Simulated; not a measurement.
Worked example: GeH4 + C3H6I2 → GeH3I + C3H7I

Species: GeH4 (germane) `[GeH4]`, singlet; C3H6I2 (1,2-diiodopropane) `CC(I)CI`, singlet; GeH3I `[GeH3][I]`, singlet; C3H7I (1-iodopropane) `CCCI`, singlet. The partners trade H for I: Ge–H and C–I bonds give way to Ge–I and C–H.

Shapes, held fixed at every level: PBE0-D4/def2-TZVP. Flexible molecules stand in one conformer, not always the lowest. Programs: an electronic-structure code. Electronic energies: no zero-point or thermal term.

At CCSD(T)/def2-TZVPP; 1 Eh = 2625.50 kJ/mol:

| species | energy (Eh) |
| --- | --- |
| GeH4 | -2077.986460 |
| C3H6I2 | -712.003166 |
| GeH3I | -2374.572634 |
| C3H7I | -415.458076 |

Question: Work out ΔE of the reaction at this level.

Answer: 
1. Products less reactants: (-2374.572634) + (-415.458076) − [(-2077.986460) + (-712.003166)] = -0.041084 Eh = -107.9 kJ/mol.

Other levels give -141.7 (HF/def2-TZVPP) to -106.0 kJ/mol (MP2/def2-TZVPP). No measured value is set beside it here. For atoms past krypton def2 sets carry core potentials with scalar relativity. Relativity is left out for Ge unless named. Correlated rows may include outer-core shells of Ge, I, which these sets cover unevenly.

Cost: 24 timed runs behind this (inputs of 5 to 11 atoms) took 0.7 s to 3 min of wall time each (median 4.8 s), on 1 to 4 threads of various AMD EPYC, Arm Neoverse and Intel Xeon processors (where recorded), plus one NVIDIA H100 GPU for 6 of the runs. Some hosts and some GPUs were shared, so the times are rough. The program was a development build.
